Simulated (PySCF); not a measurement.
**Levels of Es⁹⁴⁺ from EOM-EA-GCCSD**

Reference: closed-shell Es⁹⁵⁺, [He] 2s2; one electron is added. Calculated with PySCF 2.14, two-component X2C-1e with screened spin-orbit coupling, an uncontracted even-tempered set (16 s from 26 bohr⁻², ratio 2.6; 14 p from 33 bohr⁻², ratio 2.6; 7 d from 34 bohr⁻², ratio 2.8; 4 f from 630 bohr⁻², ratio 2.8); frozen nothing; the 26 highest virtual spinors dropped; of the others 56 kept and the rest restored at second order. No Breit or QED terms. Binding energies in eV.

```tsv
level	Koopmans	second order	EOM-CCSD
2p1/2	38147.9	38146.1	38141.3
2p3/2	32222.5	32224.1	32224.1
```

For comparison, the ionisation energy of Es⁹⁴⁺ is 38100 ± 400 eV (theoretical estimate listed by NIST; NIST Atomic Spectra Database, ionization energies).

Only part of the computed levels is shown.
